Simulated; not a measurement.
A set of 12 reactions (ligand exchange), with CCSD(T)/CBS values in kJ/mol:

| reaction | ΔE |
| --- | --- |
| `C=C[SiH](Br)C=C` + H–F → `C=C[SiH](F)Br` + `C=C` | -129.9 |
| `[F][Zr]([F])([F])[I]` + H₂Se → `[F][Zr]([F])([F])[SeH]` + HI | 51.2 |
| `CCBS` + CH₃SH → `CCBSC` + H₂S | -6.2 |
| `C[O][AlH][F]` + H–F → `[F][AlH][F]` + CH₃OH | -47.1 |
| `C[Si](C)(F)F` + HCl → `C[Si](F)(F)Cl` + CH₄ | -100.7 |
| `[NH2][GaH][SeH]` + CH₃OH → `C[O][GaH][SeH]` + NH₃ | -13.8 |
| `NC(=O)N[SiH3]` + `[CH3][Al]([OH])[SiH3]` → `[CH3][Al]([SiH3])[O][SiH3]` + `NC(N)=O` | -54.3 |
| `CO[SiH](O)O` + `O[SiH2]O` → `CO[SiH](O)O[SiH2]O` + H₂O | -24.7 |
| `O[SiH2][SiH](O)Cl` + H–F → `O[SiH2][SiH](O)F` + HCl | -39.0 |
| `FBBCl` + `N=CO` → `O/C=N/BF` + `BCl` | -115.9 |
| `[F][Sn]([F])([F])[I]` + HI → `[F][Sn]([F])([I])[I]` + H–F | -72.4 |
| `F[Si](F)(Cl)Cl` + `O[SiH2]O` → `O[SiH2]O[Si](F)(Cl)Cl` + H–F | 10.7 |

Calculated with an electronic-structure code (gas phase, PBE0-D4/def2-TZVP geometries, no zero-point term in ΔE). CBS: MP2 limit from def2 TZ/QZ plus the TZ coupled-cluster correction, frozen cores. This one scheme is used for every species. Functionals use def2-TZVPP. B3LYP here is the variant with VWN-RPA as its local correlation; programs differ in this. def2 core potentials past Kr. For Br, Ga, I, Se, Sn, Zr outer-core shells are correlated without core-valence functions, which leaves a few kJ/mol of doubt a bond. Scalar relativity is left out up to krypton. Each species was taken in one conformer, which may not be the lowest.

Give the mean, mean absolute and largest difference (level minus CCSD(T)/CBS, kJ/mol) for: PBE-D4, r2SCAN-D4, B3LYP-D4, ωB97X-V, ωB97M-V, B2PLYP, PBE, PBE0, B3LYP, HF/def2-TZVPP, SCS-MP2/def2-TZVPP, SCS-MP2/def2-QZVPP, HF/CBS(def2), CCSD/CBS(def2). (Estimate.)

The calculation gave: 
```json
{"level": "PBE-D4", "mean": "2.4", "mean absolute": "4.2", "largest": "7.4"}
{"level": "r2SCAN-D4", "mean": "-0.5", "mean absolute": "4.8", "largest": "12.0"}
{"level": "B3LYP-D4", "mean": "-1.7", "mean absolute": "3.4", "largest": "-9.2"}
{"level": "ωB97X-V", "mean": "1.0", "mean absolute": "3.9", "largest": "16.8"}
{"level": "ωB97M-V", "mean": "0.3", "mean absolute": "3.5", "largest": "12.1"}
{"level": "B2PLYP", "mean": "-0.6", "mean absolute": "6.4", "largest": "12.9"}
{"level": "PBE", "mean": "3.2", "mean absolute": "5.4", "largest": "14.8"}
{"level": "PBE0", "mean": "2.2", "mean absolute": "3.4", "largest": "10.9"}
{"level": "B3LYP", "mean": "-0.4", "mean absolute": "8.4", "largest": "-18.6"}
{"level": "HF/def2-TZVPP", "mean": "-3.0", "mean absolute": "10.9", "largest": "-30.5"}
{"level": "SCS-MP2/def2-TZVPP", "mean": "-0.4", "mean absolute": "3.9", "largest": "9.1"}
{"level": "SCS-MP2/def2-QZVPP", "mean": "-0.8", "mean absolute": "3.0", "largest": "-5.6"}
{"level": "HF/CBS(def2)", "mean": "-3.4", "mean absolute": "11.7", "largest": "-32.9"}
{"level": "CCSD/CBS(def2)", "mean": "-0.4", "mean absolute": "1.5", "largest": "-4.6"}
```

The largest T1 diagnostic in the set is 0.016, for `[F][Zr]([F])([F])[SeH]` (customary mark 0.02).

CCSD(T)/CBS is a level of theory with its own doubt, and the functionals carry their triple-zeta basis error, so these figures describe this set and don't rank the functionals.

Wall-clock times of runs on species here (2 to 15 atoms): PBE-D4/def2-TZVPP single point (40 runs), 0.2 to 5.5 s each on 2 to 4 threads, plus one NVIDIA H100 GPU for 3 of the runs; B3LYP-D4/def2-TZVPP single point (40 runs), 0.25 to 9 s each on 2 to 4 threads, plus one NVIDIA H100 GPU for 3 of the runs; B97M-V/def2-TZVPP single point (35 runs), 0.45 to 16 s each on 2 to 4 threads, plus one NVIDIA H100 GPU for one of the runs; CCSD(T)/def2-QZVPP single point (16 runs), 0.75 s to 9.2 min each on 2 to 4 threads, plus one NVIDIA H100 GPU for 4 of the runs; MP2/def2-QZVPP single point (24 runs), 3.5 to 40 s each on 2 to 4 threads, plus one NVIDIA H100 GPU for 4 of the runs; PBE0-D4/def2-TZVP vibrational analysis (35 runs), 0.8 s to 4.3 min each on 2 to 4 threads, plus one NVIDIA H100 GPU for 3 of the runs. They ran on various AMD EPYC, Arm Neoverse and Intel Xeon processors (where recorded). Some hosts and some GPUs were shared, so the times are rough. The program was a development build.
